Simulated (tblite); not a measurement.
Compound: C₅H₇FO₂S.
Geometry (GFN2-xTB, Å), atoms numbered from 1 in this order:
```
atom  x, y, z in Å
O1    -2.2145    2.1134    0.0060
S2    -1.5119    1.0496   -0.6521
O3    -1.8145    0.8078   -2.0345
C4     0.2595    1.1848   -0.4394
C5     0.7432    0.0504    0.0265
C6     2.1884   -0.2379    0.2987
F7     2.9799    0.8412    0.0231
C8    -0.2338   -1.0739    0.2807
C9    -1.6392   -0.5034    0.3127
H10    0.7993    2.0708   -0.7042
H11    2.3443   -0.4884    1.3557
H12    2.5439   -1.0656   -0.3279
H13    0.0167   -1.5867    1.2121
H14   -0.1342   -1.7994   -0.5315
H15   -1.9513   -0.2107    1.3102
H16   -2.3833   -1.1431   -0.1474
```

Computed with GFN2-xTB (tblite): harmonic, unscaled wavenumbers at the GFN2-xTB geometry, gas phase. This tight-binding method is rough: wavenumbers can miss measured ones by several per cent, in bad cases by 10 to 20. One conformer, not necessarily the lowest.

Harmonic wavenumbers (cm⁻¹): 61.0, 72.6, 112.3, 159.9, 258.2, 331.2, 358.2, 385.6, 410.7, 441.6, 526.0, 569.2, 679.4, 755.3, 781.2, 809.2, 887.8, 923.9, 962.8, 1028.7, 1055.0, 1082.1, 1092.1, 1122.4, 1153.2, 1177.7, 1194.1, 1221.0, 1261.9, 1296.9, 1316.9, 1414.1, 1424.6, 1457.8, 1713.7, 2908.6, 2922.8, 2955.5, 2977.0, 3040.6, 3059.1, 3173.0.

A = 2832, B = 893.9, C = 793.7 MHz; mass 150.015 u (most abundant isotopes); point group C1, symmetry number 1.

**Question.** Zero-point energy?

**Answer.** Half the sum of the wavenumbers: 25267 cm⁻¹ = 302.27 kJ/mol.

**Question.** Entropy at 350 K, 1 bar (ideal gas, RRHO, classical rotation)?

**Answer.** Translation 174.68, rotation 125.26, vibration 120.99: S = 420.9 J/(mol K).

**Question.** And Cp and H(350 K) − H(0)?

**Answer.** Cp = 165.12 J/(mol K), of which vibrations give 131.86 (their classical limit is 42 R = 349.2); H(350 K) − H(0) = 34.28 kJ/mol without the zero-point energy, 22.64 from vibrations.

**Question.** Blend soft modes into free rotors: weight 1/[1 + (100 cm⁻¹/ν̃)⁴] for the oscillator and the rest for a rotor with moment μB/(μ + B), μ = h/(8π²ν), B = 10⁻⁴⁴ kg m². What vibrational entropy results?

**Answer.** 111.81 J/(mol K) in place of 120.99, which changes −T·S at 350 K by +3.21 kJ/mol.

**Question.** Which modes carry the vibrational entropy at 350 K?

**Answer.** 61.0 cm⁻¹: 19.84; 72.6 cm⁻¹: 18.40; 112.3 cm⁻¹: 14.81; 159.9 cm⁻¹: 11.95; 258.2 cm⁻¹: 8.20; 331.2 cm⁻¹: 6.36 J/(mol K); the other 36 give 41.43 together.

Hindered rotation and anharmonicity are outside this model. Other conformers, if any are populated, would add a mixing term that is left out. The structure is chiral; the term R ln 2 for an equal mix with its mirror image is left out.

The GFN2-xTB harmonic vibrations run behind this (16 atoms in its input) took 1.4 s of wall time on one thread of Intel Xeon at 2.5 GHz, with a peak memory of 0.18 GiB. The host was shared with other jobs.
